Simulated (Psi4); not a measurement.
Se (SMILES [Se+]), charge +1, quartet.

Psi4 was given this input:
```
memory 2 GB

molecule mol {
1 4
Se    0.000000    0.000000    0.000000
}

set {
  basis def2-svpd
  reference uks
}

energy('wb97x')
print_variables()
```

### Question
What is the computed total energy (WB97X/def2-SVPD)?

### Answer
-2400.8672 Eh

### Question
What number of basis functions does WB97X/def2-SVPD give?

### Answer
41

The energy belongs to the quartet with a half-filled 4p shell, the ground state of Se+. The number of basis functions depends only on the element and the basis set.
